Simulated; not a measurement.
Results of a calculation; reference values are marked as such.
Es2+, 97 electrons, occupied as [Rn] 5f10 6f1 (not the ground configuration).

Code: a radial shooting solver on a logarithmic mesh with Libxc functionals. Model: scalar-relativistic Kohn-Sham, PBE, spin-polarised, spherical densities, point nucleus; open shells are filled with parallel spins first (spin-orbit coupling, left out, can overturn this in heavy ions).

Energy parts (eV):
part                       energy
total                  -920554.07
kinetic                1124686.79
electron-nucleus      -2367010.27
Hartree                 336457.29
exchange-correlation    -14687.88

Orbitals (lengths in bohr, moments of r in powers of bohr; r(90%) holds 90 % of the orbital's charge):
orbital  occ.  eigenvalue (eV)  r(90%)
1s up       1        -139401.0  0.0227
1s down     1        -139401.0  0.0227
2s up       1        -26844.44  0.0801
2s down     1        -26844.42  0.0801
2p up       3        -21625.96  0.0799
2p down     3        -21625.94  0.0799
3s up       1        -6951.032   0.194
3s down     1        -6950.468   0.194
3p up       3        -5528.680   0.207
3p down     3        -5528.078   0.207
3d up       5        -4443.639   0.195
3d down     5        -4443.163   0.195
4s up       1        -1862.391   0.405
4s down     1        -1862.033   0.405
4p up       3        -1399.869   0.446
4p down     3        -1399.577   0.446
4d up       5        -986.6161   0.472
4d down     5        -986.2873   0.471
4f up       7        -566.1157   0.476
4f down     7        -565.5810   0.476
5s up       1        -445.7038   0.813
5s down     1        -444.0133   0.812
5p up       3        -298.3081   0.930
5p down     3        -296.1401   0.928
5d up       5        -157.6615    1.10
5d down     5        -155.1470    1.10
5f up       7         -29.6839    1.72
5f down     3         -27.2579    1.76
6s up       1         -82.8657    1.78
6s down     1         -80.6937    1.80
6p up       3         -47.7090    2.25
6p down     3         -46.1585    2.28
6f up       1          -6.4448    8.28

The highest occupied level is 6f up at -6.445 eV. The density falls to 0.001 e/bohr^3 at r = 3.84 bohr. Summed over all electrons, <r^2> = 85.58 bohr^2, which gives a Langevin (diamagnetic) susceptibility term of -67.8 x 10^-6 cm^3/mol.

Run time: the run behind this took 0.44 s (wall time) on one thread (processor not recorded).
